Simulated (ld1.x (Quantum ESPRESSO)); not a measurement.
Logarithmic derivatives: Ac (Z = 89), ultrasoft

actinium (Ac), ultrasoft, made with ld1.x (Quantum ESPRESSO) 7.5 (LDA (PZ), scalar-relativistic). Core [Xe] 4f14 5d10, reference 6s2 6p6 6d1.5 7s1.5 7p0. Waves: 6s (bound): rcut 2.55, rcutus 3.10 bohr; 7s (bound): rcut 2.55, rcutus 3.10 bohr; 6p (bound): rcut 2.70, rcutus 2.90 bohr; 7p (bound, empty): rcut 2.70, rcutus 2.90 bohr; 6d (bound): rcut 3.55, rcutus 3.85 bohr; 6d channel at 1 Ry: rcut 3.55, rcutus 3.85 bohr; 5f channel at -0.1 Ry: rcut 3.60, rcutus 4.50 bohr. Local part: all-electron potential smoothed inside 2.55 bohr (lloc = -1). Core correction: none. Augmentation charge: built from norm-conserving waves at rcut, not smoothed further.

The phase is arctan(r·u′/u) with u = r·R(r), unwrapped; energies in Ry, scanned from -5 to 5 Ry. A pole is an energy at which the radial function vanishes at the test radius. The pseudo phase is shifted by a multiple of π to meet the all-electron one at the reference energy, and phase errors are pseudo minus all-electron; the curves can meet again beyond the range given. Levels narrower than the energy grid can be missing from the lists of poles.

For each channel, where are the poles, and over which energies does the pseudopotential scatter like the atom?

| channel | radius (bohr) | reference energy (Ry) | poles, all-electron | poles, pseudo | unbroken range about the reference energy with phases within 0.05 rad | phase error 1 Ry above the reference energy (rad) |
| --- | --- | --- | --- | --- | --- | --- |
| s | 4.92 | -0.29 | 0.10, 2.59 | 0.43, 2.72 | not even at the reference energy | +0.176 |
| p | 4.92 | -0.09 | -1.45, 0.74, 3.49 | -1.53, -0.91, 1.04, 4.63 | not even at the reference energy | +0.078 |
| d | 4.92 | -0.16 | 0.00, 1.86, 4.91 | -0.06, 0.76, 2.88 | not even at the reference energy | -1.481 |
| f | 4.92 | -0.10 | 0.05, 1.40, 3.71 | 0.11, 1.66, 4.21 | not even at the reference energy | +2.432 |

A Bessel basis up to 400 Ry misses an occupied level by 0.35 Ry, so cutoffs and ghosts were not judged. Its overlap operator is not positive definite in a basis up to 400 Ry (lowest eigenvalue s -0.05, d -0.26), so the file is unfit for use: the generalised eigenproblem breaks down once the basis is large enough, and its test numbers describe a broken file. The potential misses its own reference levels by up to 1.3 eV, so it is not fit for use.

Phases in the s channel:

```json
{"E (Ry)": "-5.00", "all-electron": "1.476", "pseudo": "1.476"}
{"E (Ry)": "-4.74", "all-electron": "1.473", "pseudo": "1.473"}
{"E (Ry)": "-4.48", "all-electron": "1.470", "pseudo": "1.470"}
{"E (Ry)": "-4.22", "all-electron": "1.467", "pseudo": "1.466"}
{"E (Ry)": "-3.96", "all-electron": "1.463", "pseudo": "1.463"}
{"E (Ry)": "-3.70", "all-electron": "1.459", "pseudo": "1.458"}
{"E (Ry)": "-3.44", "all-electron": "1.454", "pseudo": "1.454"}
{"E (Ry)": "-3.18", "all-electron": "1.449", "pseudo": "1.448"}
{"E (Ry)": "-2.92", "all-electron": "1.444", "pseudo": "1.442"}
{"E (Ry)": "-2.66", "all-electron": "1.436", "pseudo": "1.435"}
{"E (Ry)": "-2.40", "all-electron": "1.427", "pseudo": "1.426"}
{"E (Ry)": "-2.14", "all-electron": "1.416", "pseudo": "1.415"}
{"E (Ry)": "-1.88", "all-electron": "1.403", "pseudo": "1.401"}
{"E (Ry)": "-1.62", "all-electron": "1.385", "pseudo": "1.383"}
{"E (Ry)": "-1.36", "all-electron": "1.359", "pseudo": "1.358"}
{"E (Ry)": "-1.10", "all-electron": "1.319", "pseudo": "1.318"}
{"E (Ry)": "-0.84", "all-electron": "1.241", "pseudo": "1.248"}
{"E (Ry)": "-0.58", "all-electron": "1.006", "pseudo": "1.075"}
{"E (Ry)": "-0.32", "all-electron": "-0.669", "pseudo": "0.235"}
{"E (Ry)": "-0.06", "all-electron": "-1.459", "pseudo": "-1.198"}
{"E (Ry)": "0.20", "all-electron": "-1.616", "pseudo": "-1.476"}
{"E (Ry)": "0.46", "all-electron": "-1.713", "pseudo": "-1.582"}
{"E (Ry)": "0.72", "all-electron": "-1.832", "pseudo": "-1.653"}
{"E (Ry)": "0.98", "all-electron": "-2.119", "pseudo": "-1.729"}
{"E (Ry)": "1.24", "all-electron": "-3.471", "pseudo": "-1.859"}
{"E (Ry)": "1.50", "all-electron": "-4.350", "pseudo": "-2.329"}
{"E (Ry)": "1.76", "all-electron": "-4.541", "pseudo": "-4.094"}
{"E (Ry)": "2.02", "all-electron": "-4.622", "pseudo": "-4.503"}
{"E (Ry)": "2.28", "all-electron": "-4.671", "pseudo": "-4.619"}
{"E (Ry)": "2.54", "all-electron": "-4.706", "pseudo": "-4.680"}
{"E (Ry)": "2.80", "all-electron": "-4.736", "pseudo": "-4.725"}
{"E (Ry)": "3.06", "all-electron": "-4.766", "pseudo": "-4.769"}
{"E (Ry)": "3.32", "all-electron": "-4.801", "pseudo": "-4.827"}
{"E (Ry)": "3.58", "all-electron": "-4.850", "pseudo": "-4.936"}
{"E (Ry)": "3.84", "all-electron": "-4.939", "pseudo": "-5.372"}
{"E (Ry)": "4.10", "all-electron": "-5.196", "pseudo": "-7.271"}
{"E (Ry)": "4.36", "all-electron": "-6.686", "pseudo": "-7.634"}
{"E (Ry)": "4.62", "all-electron": "-7.520", "pseudo": "-7.730"}
{"E (Ry)": "4.88", "all-electron": "-7.681", "pseudo": "-7.776"}
```

Cost: the calculation behind this took 3.5 s of wall time on one thread (processor not recorded).
